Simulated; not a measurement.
Reactions of `C#CC=CF`.

Program: an electronic-structure code. Geometries: PBE0-D4/def2-TZVP. ΔE: electronic, gas phase. CCSD(T)/CBS adds triple-zeta CCSD(T) − MP2 to the extrapolated MP2 energy (def2 sets, frozen cores). This one scheme is used for every species. Double bonds are as drawn, so ΔE can hold a change between cis and trans. DFT in def2-TZVPP. For Br outer-core shells are correlated without core-valence functions, which leaves a few kJ/mol of doubt a bond. Scalar relativity is left out up to krypton. Each species was taken in one conformer, which may not be the lowest.

| reaction | CCSD(T)/CBS(def2) (kJ/mol) |
| --- | --- |
| `C#C/C=C/F` + `[AlH3]` → `F/C=[CH]/[AlH2]` + `C#C` | ? |
| `C#C/C=C/F` + `CCS` → `C#CCCS` + `C=CF` | 7 |
| `C#C/C=C/F` + `CN[SiH2]F` → `C#CN(C)[SiH2]F` + `C=CF` | 39 |
| `C#C/C=C/F` + HBr → `F/C=C/Br` + `C#C` | 55 |

**Question.** Fill in the missing values. (Best estimate.)

**Answer.** Computed: `C#C/C=C/F` + `[AlH3]` → `F/C=[CH]/[AlH2]` + `C#C`: -40.4 kJ/mol.

Largest T1 diagnostic: 0.013, for `C#C`.

Wall-clock times of runs on species here: PBE0-D4/def2-TZVP vibrational analysis (10 runs), 3.5 s to 3.2 min each. They ran on 2 to 4 threads of various AMD EPYC, Arm Neoverse and Intel Xeon processors (where recorded). Some shared hosts; development build.
